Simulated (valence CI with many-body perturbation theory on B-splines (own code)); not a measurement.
## Cn²⁹⁺: calculated level list

Method: configuration interaction combined with many-body perturbation theory (CI+MBPT): five valence electrons over a frozen Dirac-Fock core [Xe] 4f14 5d10, a basis of 7 s, 7 p, 7 d, 7 f, 4 g, 2 h functions for each j, with the one-electron correlation potential Σ1, the two-electron term Σ2, the three-electron term Σ3, Breit, model QED; selected CI, second order for the rest, scaled by the run's own slope (own B-spline code, finite nucleus).

No measured spectrum was set against this ion. As an estimate, large intervals hold to a few tenths of a per cent, small ones and those within an open d or f shell to about a per cent. Among the levels kept, up to 890 cm⁻¹ of a level comes from second order outside the variational space, and about a tenth of that is noise between levels of different J, which matters for small intervals. The start configuration was taken from a lighter ion of the sequence.

Levels 181 to 207 of 207, with energies above the lowest level, (5f5/2^5) J=5/2. "Leading %" is the weight of the configuration and term that name the level; weights of strongly mixed levels are sums over their largest components and can fall short. In the jj column 3d3/2^4 stands for four electrons in 3d with j = 3/2. Lifetimes count E1, E2, E3, M1 and M2 decay at the calculated energies, and are blank where another channel may lead or the interval is too uncertain; long ones can be off by a factor of two.

```csv
No.,Configuration,Term,J,E (cm⁻¹),Leading %,Second component,Lifetime,Leading jj
181,5f5,4D°,5/2,203950,28,16 % 5f5 4G°,12.1 μs,5f5/2^3 5f7/2^2 (57 %)
182,5f3.6s2,4I°,13/2,204220,32,22 % 5f3.6s2 2K°,28.0 μs,5f5/2 5f7/2^2 6s^2 (50 %)
183,5f5,4G°,9/2,204440,25,23 % 5f5 4I°,14.2 μs,5f5/2^2 5f7/2^3 (79 %)
184,5f4.6s,4K,17/2,204570,50,43 % 5f4.6s 2L,28.6 μs,5f5/2^2 5f7/2^2 6s (96 %)
185,5f5,4P°,1/2,204730,65,22 % 5f5 4D°,25.5 μs,5f5/2^2 5f7/2^3 (91 %)
186,5f4.6s,4D,3/2,205870,33,28 % 5f4.6s 4F,6.14 μs,5f5/2^2 5f7/2^2 6s (91 %)
187,5f4.6s,6D,1/2,206010,31,30 % 5f4.6s 4P,11.8 μs,5f5/2^2 5f7/2^2 6s (86 %)
188,5f5,4H°,11/2,206400,31,28 % 5f5 2H°,9.23 μs,5f5/2^3 5f7/2^2 (67 %)
189,5f5,4F°,5/2,207110,25,19 % 5f5 2D°,3.27 μs,5f5/2^3 5f7/2^2 (53 %)
190,5f4.6s,2H,9/2,207310,34,17 % 5f4.6s 4H,8.60 μs,5f5/2^2 5f7/2^2 6s (87 %)
191,5f5,4K°,15/2,207320,38,16 % 5f5 2K°,12.1 μs,5f5/2^2 5f7/2^3 (60 %)
192,5f5,4M°,21/2,207490,52,48 % 5f5 2O°,188 μs,5f5/2^2 5f7/2^3 (95 %)
193,5f5,4L°,19/2,208050,52,34 % 5f5 2N°,68.0 μs,5f5/2^2 5f7/2^3 (98 %)
194,5f4.6s,2G,7/2,208690,44,13 % 5f4.6s 4H,3.28 μs,5f5/2^2 5f7/2^2 6s (86 %)
195,5f5,4H°,9/2,208760,23,22 % 5f5 4F°,10.0 μs,5f5/2^3 5f7/2^2 (80 %)
196,5f5,4G°,11/2,209430,23,17 % 5f5 2H°,22.7 μs,5f5/2^2 5f7/2^3 (56 %)
197,5f5,4H°,13/2,209690,23,23 % 5f5 2I°,43.3 μs,5f5/2^3 5f7/2^2 (51 %)
198,5f4.6s,4F,5/2,210100,34,30 % 5f4.6s 4D,4.57 μs,5f5/2^2 5f7/2^2 6s (92 %)
199,5f4.6s,4K,15/2,211130,40,23 % 5f4.6s 6I,18.9 μs,5f5/2 5f7/2^3 6s (77 %)
200,5f5,4D°,3/2,211670,21,20 % 5f5 4F°,1.37 μs,5f5/2^3 5f7/2^2 (52 %)
201,5f5,2K°,13/2,213600,38,33 % 5f5 4H°,20.8 μs,5f5/2^2 5f7/2^3 (78 %)
202,5f5,2M°,17/2,213830,41,38 % 5f5 2L°,49.0 μs,5f5/2^2 5f7/2^3 (92 %)
203,5f5,4H°,7/2,214850,30,28 % 5f5 4F°,1.54 μs,5f5/2^2 5f7/2^3 (76 %)
204,5f5,4K°,11/2,214950,19,19 % 5f5 2I°,17.4 μs,5f5/2^2 5f7/2^3 (82 %)
205,5f5,4G°,5/2,214980,24,15 % 5f5 2F°,10.4 μs,5f5/2^2 5f7/2^3 (73 %)
206,5f4.6s,2L,15/2,215330,43,37 % 5f4.6s 2K,7.93 μs,5f5/2^2 5f7/2^2 6s (96 %)
207,5f4.6s,2K,13/2,215490,28,26 % 5f4.6s 4K,12.6 μs,5f5/2^2 5f7/2^2 6s (76 %)
```

Where two levels of one J and parity lie close, their mixing, g and order are uncertain.

Time and hardware: the run behind this took 22 min of wall time on one thread of Intel Xeon at 2.3 GHz. The host was shared with other jobs, which can slow a run.
